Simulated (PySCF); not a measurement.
Radial density of Po³⁺ (polonium, charge +3)

B3LYP, [Xe] 4f14 5d10 6s2 6p1, 2P determinant. Computed with PySCF 2.14 in def2-TZVPPD with the def2 core potential (60 electrons), with a scalar-relativistic core potential. This is the valence pseudo-density: the core potential removes the inner electrons and smooths the orbitals near the nucleus.

```csv
r (bohr),4πr²ρ (e/bohr),4πr²(ρα − ρβ)
0.00328,1.127e-05,0.0000
0.00551,2.984e-05,0.0000
0.00928,7.185e-05,0.0000
0.0156,0.0001489,0.0000
0.0262,0.0002730,0.0000
0.0441,0.0003876,0.0000
0.0743,0.0005232,0.0000
0.125,0.001774,0.0000
0.210,0.02047,0.0002
0.353,0.5795,0.0055
0.594,11.53,0.0993
1.000,21.01,-0.0067
1.68,5.784,0.4350
2.83,0.8586,0.3739
4.76,0.01926,0.0153
8.00,1.369e-05,0.0000
```

Energies and moments cover only the electrons outside the core potential. Spin-orbit coupling, absent here, splits the open shell strongly.

Task: Where is the radial spin density 4πr²(ρα − ρβ) most negative, and why is it negative at all?

Result: Around r = 1.000 bohr, down to -0.0067 e/bohr: exchange with the open shell polarises the paired shells in an unrestricted calculation.
